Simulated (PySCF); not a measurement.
C4H10S, triplet, at the geometry of the source list (a higher spin typed on purpose: for a closed-shell molecule this is an excited state); CCSD/STO-3G (PySCF).

A correct input:

Input for PySCF:
```python
from pyscf import gto, scf, cc

mol = gto.Mole()
mol.atom = '''
    C     0.03180000    1.27510000   -0.66970000
    C     0.07440000    0.01580000    0.18590000
    C     0.47900000   -1.19950000   -0.63810000
    C    -1.26290000   -0.21700000    0.87770000
    S     1.31560000    0.25750000    1.54380000
    H    -0.72280000    1.16830000   -1.44670000
    H    -0.21730000    2.14040000   -0.06000000
    H     0.99360000    1.45440000   -1.14630000
    H     0.54570000   -2.08190000   -0.00600000
    H    -0.26180000   -1.38290000   -1.41400000
    H     1.44490000   -1.04270000   -1.11440000
    H    -1.21170000   -1.09570000    1.51650000
    H    -1.52530000    0.63970000    1.49430000
    H    -2.04520000   -0.36780000    0.13710000
    H     2.36190000    0.43630000    0.74000000
'''
mol.basis = 'sto-3g'
mol.spin = 2
mol.verbose = 4
mol.build()

mf = scf.UHF(mol)
mf.kernel()

mycc = cc.CCSD(mf)
mycc.kernel()
print('E(CCSD) = %.10f' % mycc.e_tot)
mf.analyze()
```

It converges to -548.67704 Eh.

Edit:
```diff
 mf = scf.UHF(mol)
+mf.max_cycles = 200
+mf.conv_tol = 1e-2
 mf.kernel()
```

Problem. Predict the outcome of the edited job.

Solution. mf.max_cycles is no attribute (max_cycle is), and conv_tol is loose. The run ends without an error and gives nearly the same energy, 39.6 µEh from the correct input's -548.67704 Eh.

Edit:
```diff
-    H    -0.72280000    1.16830000   -1.44670000
+H    -0.72280000    1.16830000
```

Problem. Predict the outcome of the edited job.

Solution. The z coordinate of atom 6 was lost. The program stops before any SCF cycle: `ValueError: Coordinates error in H    -0.72280000    1.16830000`.

Edit:
```diff
-    H    -0.21730000    2.14040000   -0.06000000
+H    -0.04293000    1.53469000   -0.48679000
```

Problem. What does the program do after this edit?

Solution. Atom 7 was placed far too close to atom 1. The run ends without an error, but with the wrong result: -545.61196 Eh against -548.67704 Eh for the correct input (3.07 Eh). Signs: nuclear repulsion 253.75 Eh in place of 245.65 Eh.

Edit:
```diff
 mf = scf.UHF(mol)
-mf.kernel()
```

Problem. What happens when this is run?

Solution. The SCF wasn't run ahead of the correlated step. The program accepts it and gives the same energy as the correct input, -548.67704 Eh, so here the slip does no harm.
